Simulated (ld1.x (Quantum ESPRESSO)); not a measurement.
# francium, TM: configuration errors across variants

- Element: Fr
- Generator: ld1.x (Quantum ESPRESSO) 7.5
- Type: norm-conserving Troullier–Martins (Kleinman–Bylander form)
- Functional: Wu–Cohen
- Relativity: fully relativistic
- Frozen core: [Rn]
- Valence charge: 1
- Reference configuration: 6d0 7s0 7p1
- Partial waves: 7s (bound, empty): rc 3.45 bohr; 7p (bound): rc 3.45 bohr; 6d (bound, empty): rc 4.20 bohr
- Local potential: all-electron potential smoothed inside 2.95 bohr (lloc = -1)
- Core correction: a·sin(br)/r model core, default radius (core density twice the valence density)

Open shells are filled in proportion to 2j + 1 (rel_dist='average').

All-electron excitation energies from the reference (eV): (1) 6d0 7s1 7p0 -1.529; (2) 6d0 7s0.5 7p0 -0.049; (3) 6d1 7s0 7p0 0.359; (4) 6d0.5 7s0.5 7p0 -0.573.

3 further variants failed, have other tests or another functional or relativity, and are left out.

A true bound ghost makes a file unfit for plane-wave use even where its test errors are small: the radial tests pick states by their node count and pass the ghost by.

Errors AE − PS in meV (a dash: test not solved or not reliable):

| change | (1) | (2) | (3) | (4) | bound ghosts |
| --- | --- | --- | --- | --- | --- |
| base | +9.1 | +13 | +26 | +18 | p3/2, s, p1/2 |
| wave 6d (bound): rc 4.20 bohr becomes 6d (bound): rc 4.12 bohr | +9.1 | +13 | +26 | +18 | p3/2, s, p1/2 |
| all radii but the core radius scaled by about 1.22 (s 4.22, p 4.22, d 5.14 bohr); local potential all-electron potential smoothed inside 3.62 bohr (lloc = -1) | -2.1 | +0.2 | +7.0 | +3.4 | s, p3/2, p1/2 |
| wave 7p (bound): rc 3.45 bohr becomes 7p (bound): rc 4.80 bohr | -8.6 | -2.8 | +2.7 | -2.2 | s, p3/2, p1/2 |
| local potential the s channel | +12 | +13 | +26 | +19 | p1/2, p3/2 |
| wave 7s (bound): rc 3.45 bohr becomes 7s (bound): rc 4.44 bohr | +14 | +15 | +26 | +21 | p3/2, s, p1/2 |

(1) Give the same row for: local potential all-electron potential smoothed inside 4.22 bohr (lloc = -1).

## Answers

(1) +10, +13, +26, +19; bound ghosts: s, p1/2, p3/2.

Cost: 7 timed runs behind this took 1.9 s of wall time each, on one thread (processor not recorded).
